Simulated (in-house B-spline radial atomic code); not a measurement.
## Mt VI (Mt5+): [Xe] 4f14 5d10 5f14 6s2 (6p1/2)2 (6p3/2)3 6d5 (with a hole in an inner shell)

Level of theory: Dirac-Hartree-Fock, average of the jj configuration, Fermi nucleus of rms radius 6.01962 fm; calculated with a radial B-spline atomic code at the basis-set limit.

Effective charges: Z_r = [3n² - l(l+1)]/(2<r>) from the radius, Z_e = n√(-2ε) from the energy, and Slater's rules. Values are occupation-weighted means over j. An effective charge above Z reflects the relativistic contraction of the inner shells.

```json
{"shell": "1s", "electrons": "2", "ε (eV)": "-178870", "<r> (bohr)": "0.01034", "Z_r": "145.04", "Z_e": "114.66", "Slater": "108.70"}
{"shell": "2s", "electrons": "2", "ε (eV)": "-36133", "<r> (bohr)": "0.04244", "Z_r": "141.38", "Z_e": "103.07", "Slater": "104.85"}
{"shell": "2p", "electrons": "6", "ε (eV)": "-28882", "<r> (bohr)": "0.0418", "Z_r": "119.63", "Z_e": "92.15", "Slater": "104.85"}
{"shell": "3s", "electrons": "2", "ε (eV)": "-9751.4", "<r> (bohr)": "0.112", "Z_r": "120.52", "Z_e": "80.31", "Slater": "97.75"}
{"shell": "3p", "electrons": "6", "ε (eV)": "-7756", "<r> (bohr)": "0.1191", "Z_r": "104.94", "Z_e": "71.63", "Slater": "97.75"}
{"shell": "3d", "electrons": "10", "ε (eV)": "-6010.2", "<r> (bohr)": "0.1121", "Z_r": "93.68", "Z_e": "63.05", "Slater": "87.85"}
{"shell": "4s", "electrons": "2", "ε (eV)": "-2835.2", "<r> (bohr)": "0.2407", "Z_r": "99.71", "Z_e": "57.74", "Slater": "81.25"}
{"shell": "4p", "electrons": "6", "ε (eV)": "-2170.1", "<r> (bohr)": "0.264", "Z_r": "87.12", "Z_e": "50.52", "Slater": "81.25"}
{"shell": "4d", "electrons": "10", "ε (eV)": "-1523", "<r> (bohr)": "0.2765", "Z_r": "75.96", "Z_e": "42.32", "Slater": "69.85"}
{"shell": "4f", "electrons": "14", "ε (eV)": "-977.51", "<r> (bohr)": "0.2639", "Z_r": "68.21", "Z_e": "33.90", "Slater": "58.45"}
{"shell": "5s", "electrons": "2", "ε (eV)": "-777.23", "<r> (bohr)": "0.4825", "Z_r": "77.71", "Z_e": "37.79", "Slater": "51.35"}
{"shell": "5p", "electrons": "6", "ε (eV)": "-553.31", "<r> (bohr)": "0.547", "Z_r": "66.73", "Z_e": "31.89", "Slater": "51.35"}
{"shell": "5d", "electrons": "10", "ε (eV)": "-322.57", "<r> (bohr)": "0.6279", "Z_r": "54.94", "Z_e": "24.35", "Slater": "37.85"}
{"shell": "6s", "electrons": "2", "ε (eV)": "-188.08", "<r> (bohr)": "1.004", "Z_r": "53.77", "Z_e": "22.31", "Slater": "19.70"}
{"shell": "6p", "electrons": "5", "ε (eV)": "-127.71", "<r> (bohr)": "1.199", "Z_r": "44.19", "Z_e": "18.38", "Slater": "19.70"}
{"shell": "5f", "electrons": "14", "ε (eV)": "-124.28", "<r> (bohr)": "0.7692", "Z_r": "40.95", "Z_e": "15.11", "Slater": "26.45"}
{"shell": "6d", "electrons": "5", "ε (eV)": "-65.268", "<r> (bohr)": "1.638", "Z_r": "31.13", "Z_e": "13.14", "Slater": "8.60"}
```

The least bound orbital is 6d5/2 at -63.85 eV, and it is also the most diffuse (<r> = 1.672 bohr). The part-filled 6p shell lies below the filled 5f shell in orbital energy.

For the 1s electron the small component carries 19.2 % of the norm, the zero-frequency Breit interaction raises the level by 947.3 eV, self-energy by 733.9 eV, and vacuum polarisation lowers it by 244 eV.

The density falls to 0.001 bohr⁻³ at 3.279 bohr; Σ<r²> = 45.022 bohr² gives, by the non-relativistic formula and without the paramagnetism of open shells, a Langevin diamagnetic susceptibility of -35.66×10⁻⁶ cm³/mol.

Time and hardware: the run behind this took 0.84 s on one thread (processor not recorded).
